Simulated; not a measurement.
The numbers below are computed, except where a source is named.
Ionisation ladder of thorium, from Th XLV to Th LXVI. Each ion is in the ground configuration listed by NIST, and IE = E(next ion) - E(this ion). Code: a radial shooting solver on a logarithmic mesh with Libxc functionals. Model: scalar-relativistic Kohn-Sham, PBE, spin-unpolarised, spherical densities, point nucleus.

[
 {"species": "Th XLV", "configuration": "[Kr] 4d10", "E (hartree)": "-25225.1874", "IE, Delta-SCF (eV)": "2412.0", "-e(HOMO) (eV)": "2379.2", "HOMO": "4d", "<r> HOMO (bohr)": "0.329", "IE, NIST (eV)": "2390", "kind": "theory", "error (eV)": "+22.0"},
 {"species": "Th XLVI", "configuration": "[Kr] 4d9", "E (hartree)": "-25136.5467", "IE, Delta-SCF (eV)": "2481.6", "-e(HOMO) (eV)": "2448.5", "HOMO": "4d", "<r> HOMO (bohr)": "0.327", "IE, NIST (eV)": "2455", "kind": "theory", "error (eV)": "+26.6"},
 {"species": "Th XLVII", "configuration": "[Kr] 4d8", "E (hartree)": "-25045.3494", "IE, Delta-SCF (eV)": "2551.8", "-e(HOMO) (eV)": "2518.4", "HOMO": "4d", "<r> HOMO (bohr)": "0.325", "IE, NIST (eV)": "2524", "kind": "theory", "error (eV)": "+27.8"},
 {"species": "Th XLVIII", "configuration": "[Kr] 4d7", "E (hartree)": "-24951.5743", "IE, Delta-SCF (eV)": "2622.5", "-e(HOMO) (eV)": "2588.8", "HOMO": "4d", "<r> HOMO (bohr)": "0.323", "IE, NIST (eV)": "2598", "kind": "theory", "error (eV)": "+24.5"},
 {"species": "Th XLIX", "configuration": "[Kr] 4d6", "E (hartree)": "-24855.2003", "IE, Delta-SCF (eV)": "2693.8", "-e(HOMO) (eV)": "2659.9", "HOMO": "4d", "<r> HOMO (bohr)": "0.321", "IE, NIST (eV)": "2669", "kind": "theory", "error (eV)": "+24.8"},
 {"species": "Th L", "configuration": "[Kr] 4d5", "E (hartree)": "-24756.2065", "IE, Delta-SCF (eV)": "2765.6", "-e(HOMO) (eV)": "2731.4", "HOMO": "4d", "<r> HOMO (bohr)": "0.320", "IE, NIST (eV)": "2737", "kind": "theory", "error (eV)": "+28.6"},
 {"species": "Th LI", "configuration": "[Kr] 4d4", "E (hartree)": "-24654.5726", "IE, Delta-SCF (eV)": "2838.0", "-e(HOMO) (eV)": "2803.6", "HOMO": "4d", "<r> HOMO (bohr)": "0.318", "IE, NIST (eV)": "2864", "kind": "theory", "error (eV)": "-26.0"},
 {"species": "Th LII", "configuration": "[Kr] 4d3", "E (hartree)": "-24550.2784", "IE, Delta-SCF (eV)": "2910.9", "-e(HOMO) (eV)": "2876.2", "HOMO": "4d", "<r> HOMO (bohr)": "0.316", "IE, NIST (eV)": "2935", "kind": "theory", "error (eV)": "-24.1"},
 {"species": "Th LIII", "configuration": "[Kr] 4d2", "E (hartree)": "-24443.3045", "IE, Delta-SCF (eV)": "2984.3", "-e(HOMO) (eV)": "2949.4", "HOMO": "4d", "<r> HOMO (bohr)": "0.314", "IE, NIST (eV)": "3013", "kind": "theory", "error (eV)": "-28.7"},
 {"species": "Th LIV", "configuration": "[Kr] 4d1", "E (hartree)": "-24333.6317", "IE, Delta-SCF (eV)": "3058.3", "-e(HOMO) (eV)": "3023.1", "HOMO": "4d", "<r> HOMO (bohr)": "0.312", "IE, NIST (eV)": "3086", "kind": "theory", "error (eV)": "-27.7"},
 {"species": "Th LV", "configuration": "[Kr]", "E (hartree)": "-24221.2419", "IE, Delta-SCF (eV)": "3453.0", "-e(HOMO) (eV)": "3418.8", "HOMO": "4p", "<r> HOMO (bohr)": "0.314", "IE, NIST (eV)": "3375", "kind": "theory", "error (eV)": "+78.0"},
 {"species": "Th LVI", "configuration": "[Ar] 3d10 4s2 4p5", "E (hartree)": "-24094.3460", "IE, Delta-SCF (eV)": "3526.7", "-e(HOMO) (eV)": "3492.4", "HOMO": "4p", "<r> HOMO (bohr)": "0.313", "IE, NIST (eV)": "3445", "kind": "theory", "error (eV)": "+81.7"},
 {"species": "Th LVII", "configuration": "[Ar] 3d10 4s2 4p4", "E (hartree)": "-23964.7407", "IE, Delta-SCF (eV)": "3600.7", "-e(HOMO) (eV)": "3566.2", "HOMO": "4p", "<r> HOMO (bohr)": "0.311", "IE, NIST (eV)": "3522", "kind": "theory", "error (eV)": "+78.7"},
 {"species": "Th LVIII", "configuration": "[Ar] 3d10 4s2 4p3", "E (hartree)": "-23832.4181", "IE, Delta-SCF (eV)": "3674.8", "-e(HOMO) (eV)": "3640.2", "HOMO": "4p", "<r> HOMO (bohr)": "0.310", "IE, NIST (eV)": "3593", "kind": "theory", "error (eV)": "+81.8"},
 {"species": "Th LIX", "configuration": "[Ar] 3d10 4s2 4p2", "E (hartree)": "-23697.3723", "IE, Delta-SCF (eV)": "3749.0", "-e(HOMO) (eV)": "3714.3", "HOMO": "4p", "<r> HOMO (bohr)": "0.309", "IE, NIST (eV)": "3943", "kind": "theory", "error (eV)": "-194.0"},
 {"species": "Th LX", "configuration": "[Ar] 3d10 4s2 4p1", "E (hartree)": "-23559.5997", "IE, Delta-SCF (eV)": "3823.3", "-e(HOMO) (eV)": "3788.5", "HOMO": "4p", "<r> HOMO (bohr)": "0.307", "IE, NIST (eV)": "4025", "kind": "theory", "error (eV)": "-201.7"},
 {"species": "Th LXI", "configuration": "[Ar] 3d10 4s2", "E (hartree)": "-23419.0975", "IE, Delta-SCF (eV)": "4256.4", "-e(HOMO) (eV)": "4219.9", "HOMO": "4s", "<r> HOMO (bohr)": "0.295", "IE, NIST (eV)": "4230", "kind": "theory", "error (eV)": "+26.4"},
 {"species": "Th LXII", "configuration": "[Ar] 3d10 4s1", "E (hartree)": "-23262.6774", "IE, Delta-SCF (eV)": "4334.5", "-e(HOMO) (eV)": "4297.5", "HOMO": "4s", "<r> HOMO (bohr)": "0.294", "IE, NIST (eV)": "4313", "kind": "semi-emp.", "error (eV)": "+21.5"},
 {"species": "Th LXIII", "configuration": "[Ar] 3d10", "E (hartree)": "-23103.3860", "IE, Delta-SCF (eV)": "7047.5", "-e(HOMO) (eV)": "6968.2", "HOMO": "3d", "<r> HOMO (bohr)": "0.137", "IE, NIST (eV)": "6972", "kind": "theory", "error (eV)": "+75.5"},
 {"species": "Th LXIV", "configuration": "[Ar] 3d9", "E (hartree)": "-22844.3967", "IE, Delta-SCF (eV)": "7215.9", "-e(HOMO) (eV)": "7135.9", "HOMO": "3d", "<r> HOMO (bohr)": "0.137", "IE, NIST (eV)": "7130", "kind": "theory", "error (eV)": "+85.9"},
 {"species": "Th LXV", "configuration": "[Ar] 3d8", "E (hartree)": "-22579.2182", "IE, Delta-SCF (eV)": "7385.8", "-e(HOMO) (eV)": "7305.1", "HOMO": "3d", "<r> HOMO (bohr)": "0.136", "IE, NIST (eV)": "7299", "kind": "theory", "error (eV)": "+86.8"},
 {"species": "Th LXVI", "configuration": "[Ar] 3d7", "E (hartree)": "-22307.7968", "IE, Delta-SCF (eV)": "7557.1", "-e(HOMO) (eV)": "7475.7", "HOMO": "3d", "<r> HOMO (bohr)": "0.135", "IE, NIST (eV)": "7480", "kind": "theory", "error (eV)": "+77.1"}
]

Reference values: NIST Atomic Spectra Database (exp. = measured, semi-emp. = semi-empirical, theory = theoretical value adopted there). The ionisation energy per charge of the ion left behind rises most, in proportion, at Th LXIII ([Ar] 3d10), from 69.912 to 111.86 eV. Spin polarisation and multiplet splitting are left out, so open shells lie too high by an amount that depends on their filling. Spin-orbit splitting is averaged out at the scalar-relativistic level.

Beside tabulated values, note that spin-unpolarised runs miss the spin-polarisation part of the exchange energy of open shells, and scalar-relativistic runs lack spin-orbit coupling.

Timing: 23 timed runs behind this needed 0.08 to 0.13 s of wall time each (median 0.11 s), on one thread (processor not recorded).
